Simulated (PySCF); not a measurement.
Rows and methods have been separated. Pair them.

Compound: CH6F2Ge2.
Z-matrix (Å and degrees, PBE0-D3(BJ)/def2-SVP geometry), rows numbered from 1:
```
C 
Ge  1  1.9302
F   2  1.7429  1  107.41
F   2  1.7427  1  107.44  3  -110.88
Ge  2  2.4171  1  122.15  3   124.74
H   1  1.0993  2  110.10  3   174.27
H   1  1.0994  2  110.09  3   -65.39
H   1  1.0994  2  109.10  3    54.42
H   5  1.5374  2  109.08  1    59.08
H   5  1.5343  2  108.85  1   179.11
H   5  1.5370  2  109.38  1   -60.55
```

The closed-shell ground state was solved 7 times with PySCF (density fitting, gas phase), always in the pcSseg-1 basis (163 functions), with these functionals: B97-2, BHandHLYP, CAM-B3LYP, HF, KT3, mPW1PW91 and wB97X-D. The calculation is non-relativistic and has no spin–orbit coupling, an omission that weighs most on germanium.

| row | total energy (Eh) | HOMO (eV) | LUMO (eV) | dipole (D) |
| --- | --- | --- | --- | --- |
| P | -4395.2335 | -9.72 | 1.02 | 3.26 |
| Q | -4395.1188 | -10.26 | 1.67 | 3.28 |
| R | -4396.0577 | -8.24 | -0.10 | 3.22 |
| S | -4414.0328 | -7.29 | -0.90 | 3.00 |
| T | -4394.8884 | -9.60 | 0.83 | 3.40 |
| U | -4390.5442 | -11.33 | 3.10 | 3.57 |
| V | -4395.3276 | -8.51 | -0.09 | 3.25 |

Question: Which functional belongs to which row?

Answer: P = CAM-B3LYP, Q = wB97X-D, R = B97-2, S = KT3, T = BHandHLYP, U = HF, V = mPW1PW91. By rising HOMO–LUMO gap: KT3 (GGA) 6.39 eV; B97-2 (global hybrid, 21 % exact exchange) 8.14 eV; mPW1PW91 (global hybrid, 25 % exact exchange) 8.42 eV; BHandHLYP (global hybrid, 50 % exact exchange) 10.43 eV; CAM-B3LYP (range-separated hybrid) 10.74 eV; wB97X-D (range-separated hybrid) 11.93 eV; HF (all exact exchange) 14.43 eV. Total energies of different functionals aren't bounds to one another; each is stationary for its own functional.

wB97X-D is run here without its empirical dispersion term; that term would change no orbital, density or response property at a fixed geometry.

Wall-clock times with 11 atoms in the input: HF/pcSseg-1 NMR shielding, 17 s; BHandHLYP/pcSseg-1 NMR shielding, 19 s; B97-2/pcSseg-1 NMR shielding, 20 s; mPW1PW91/pcSseg-1 NMR shielding, 21 s; KT3/pcSseg-1 NMR shielding, 25 s; wB97X-D/pcSseg-1 NMR shielding, 31 s; CAM-B3LYP/pcSseg-1 NMR shielding, 32 s. They ran on one thread of Arm Neoverse V2. The times give a sense of scale, and aren't a controlled comparison. The hosts were shared with other jobs.
